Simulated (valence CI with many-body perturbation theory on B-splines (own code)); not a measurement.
**Basis-set convergence for Mc¹⁰⁰⁺**

Computed by valence CI with perturbative core correlation (CI+MBPT): five valence electrons over a frozen Dirac-Fock core [Ne], a basis of 9 s, 9 p, 8 d, 6 f, 3 g, 1 h functions for each j, with the one-electron correlation potential Σ1, the two-electron term Σ2, the three-electron term Σ3, Breit, model QED; selected CI, second order for the rest, scaled by the run's own slope (own B-spline code, finite nucleus).

No measured spectrum was set against this ion. As an estimate, large intervals hold to a few tenths of a per cent, small ones and those within an open d or f shell to about a per cent. Among the levels kept, up to 1600 cm⁻¹ of a level comes from second order outside the variational space, and about a tenth of that is noise between levels of different J, which matters for small intervals. The start configuration was taken from a lighter ion of the sequence.

The reference run has the lowest level (3s^2 3p1/2^2 3p3/2) J=3/2 and an ionisation energy of 17138.9 eV. Its largest variational space holds 20000 state functions.

Levels are named by their leading jj configuration (3d3/2^4 stands for four electrons in 3d with j = 3/2), which in mixed levels can hold well under half, so a name can repeat and another be missing. Letters in brackets count levels of one name in rising energy.

Changed runs:
A. basis 6 s, 6 p, 5 d, 3 f, 1 g
B. basis 5 s, 5 p, 4 d, 2 f

Excitation energies of the reference run in Ry, and shifts in cm⁻¹:

```tsv
Level	Reference	A	B
(3s^2 3p1/2^2 3d3/2) J=3/2	30.17	+298	+747
(3s^2 3p1/2^2 3d5/2) J=5/2	77.05	+464	+1159
(3s^2 3p1/2 3p3/2^2) J=3/2	254.22	+71	-339
(3s^2 3p1/2 3p3/2^2) J=5/2	255.39	+262	+233
(3s^2 3p1/2 3p3/2^2) J=1/2	257.55	+165	+285
(3s 3p1/2^2 3p3/2^2) J=5/2	279.44	+43	-456
(3s^2 3p1/2 3p3/2 3d3/2) J=3/2 [a]	282.34	+133	-228
(3s 3p1/2^2 3p3/2^2) J=1/2	283.25	+64	-130
(3s^2 3p1/2 3p3/2 3d3/2) J=5/2 [a]	283.53	+374	+305
(3s^2 3p1/2 3p3/2 3d3/2) J=1/2 [a]	284.27	+228	+66
(3s^2 3p1/2 3p3/2 3d3/2) J=3/2 [b]	284.35	+311	+265
(3s^2 3p1/2 3p3/2 3d3/2) J=7/2	284.86	+638	+1220
Ionisation energy (eV)	17138.9	-0.039	-0.16
```

Time and hardware: 3 timed runs behind this took 18 to 34 s of wall time each, on one thread of Arm Neoverse V1. The hosts were shared with other jobs, which can slow a run.
